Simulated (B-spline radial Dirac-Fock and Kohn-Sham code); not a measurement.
Diagram lines of Cm⁴⁰⁺

System: the Cm⁴⁰⁺ ion, configuration [Kr] 4d10 4f10.

Level of theory: multi-electron Dirac-Fock with separately optimised hole states, Breit and Lamb-shift corrections added in first order; a radial finite-basis atomic code. A line energy is the difference of two single-hole energies; the list is a selection of electric-dipole transitions between resolved j subshells. Electron correlation is not included.

```tsv
line	energy (eV)	wavelength (Å)
Kβ2' (K-N3)	127193.5	0.097477
Kβ2'' (K-N2)	126875.8	0.097721
Kβ1 (K-M3)	123445.5	0.10044
Kβ3 (K-M2)	122336.4	0.10135
Kα1 (K-L3)	109280.6	0.11345
Kα2 (K-L2)	104594.1	0.11854
Lγ3 (L1-N3)	23475.2	0.52815
Lγ2 (L1-N2)	23157.5	0.53540
Lγ1 (L2-N4)	22885.8	0.54175
Lγ5 (L2-N1)	22100.3	0.56101
Lβ3 (L1-M3)	19727.2	0.62849
Lβ1 (L2-M4)	19461.8	0.63706
Lβ4 (L1-M2)	18618.1	0.66593
Lβ2 (L3-N5)	18259.0	0.67903
Lβ15 (L3-N4)	18199.4	0.68125
Lβ6 (L3-N1)	17413.9	0.71198
Lη (L2-M1)	17347.2	0.71472
Lα1 (L3-M5)	14992.6	0.82697
Lα2 (L3-M4)	14775.4	0.83913
Lℓ (L3-M1)	12660.8	0.97928
Mγ (M3-N5)	4094.0	3.0284
Mζ1 (M5-N3)	2920.3	4.2455
Mζ2 (M4-N2)	2819.9	4.3968
```

Values without a named source are computed, but for edge energies of neutral atoms, which are taken from tables.
